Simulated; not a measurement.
Reactions of FH$_{4}$MoN$_{3}$, SMILES `[NH]=[Mo](=[NH])([NH2])[F]`.

Isolated molecules relaxed with PBE0-D4/def2-TZVP; ΔE leaves out vibrations. CCSD(T)/CBS is the MP2 limit (def2-TZVPP, def2-QZVPP) plus CCSD(T) − MP2 in def2-TZVPP, frozen cores. This one scheme is used for every species. Functionals use def2-TZVPP. def2 core potentials past Kr. For Br, Ga, Ge, Mo, Sn outer-core shells are correlated without core-valence functions, which leaves a few kJ/mol of doubt a bond. Scalar relativity is left out up to krypton. One conformer a species, not always the lowest.

```csv
reaction,B2PLYP (kJ/mol),CCSD/CBS(def2) (kJ/mol)
`[NH]=[Mo](=[NH])([NH2])[F]` + `[OH][GeH2][OH]` → `[NH]=[Mo](=[NH])([NH2])[OH]` + `[OH][GeH2][F]`,1,2
`[NH]=[Mo](=[NH])([NH2])[F]` + `[NH2][Ga]([NH2])[SH]` → `[NH]=[Mo](=[NH])([NH2])[NH2]` + `[NH2][Ga]([F])[SH]`,11,15
`[NH]=[Mo](=[NH])([NH2])[F]` + `C=C(C)C(=O)O` → `[NH]=[Mo](=[NH])([OH])[F]` + `C=C(C)C(N)=O`,-22,-18
`[NH]=[Mo](=[NH])([NH2])[F]` + HCl → `[NH]=[Mo](=[NH])([F])[Cl]` + NH₃,-68,-64
`[NH]=[Mo](=[NH])([NH2])[F]` + H₂O → `[NH]=[Mo](=[NH])([NH2])[OH]` + H–F,41,38
`[NH]=[Mo](=[NH])([NH2])[F]` + HCl → `[NH]=[Mo](=[NH])([NH2])[Cl]` + H–F,-16,-22
`[NH]=[Mo](=[NH])([NH2])[F]` + CH₃OH → `C[O][Mo](=[NH])(=[NH])[NH2]` + H–F,33,30
`[NH]=[Mo](=[NH])([NH2])[F]` + `CO[Si]N` → `C[O][Mo](=[NH])(=[NH])[NH2]` + `N[Si]F`,-8,-8
`[NH]=[Mo](=[NH])([NH2])[F]` + `[F][Sn][Br]` → `[NH]=[Mo](=[NH])([F])[F]` + `[NH2][Sn][Br]`,8,12
`[NH]=[Mo](=[NH])([NH2])[F]` + H–F → `[NH]=[Mo](=[NH])([F])[F]` + NH₃,-54,-44
```

(1) Give the CCSD(T)/CBS values in the same order. (An estimate is asked.)

Largest T1 diagnostic: 0.022, for `[NH]=[Mo](=[NH])([OH])[F]`.

Answers

(1) The calculation gave: 1, 14, -18, -65, 36, -25, 25, -10, 12, -42 kJ/mol.

Wall times of runs on species here (2 to 13 atoms): PBE0-D4/def2-TZVPP single point (23 runs), 0.15 to 4.5 s each on 2 to 4 threads, plus one NVIDIA H100 GPU for one of the runs; PBE0-D4/def2-TZVP vibrational analysis (21 runs), 0.8 s to 3.6 min each on 2 to 4 threads. They ran on various AMD EPYC, Arm Neoverse and Intel Xeon processors (where recorded). Some hosts and some GPUs were shared with other jobs. The program was a development build.
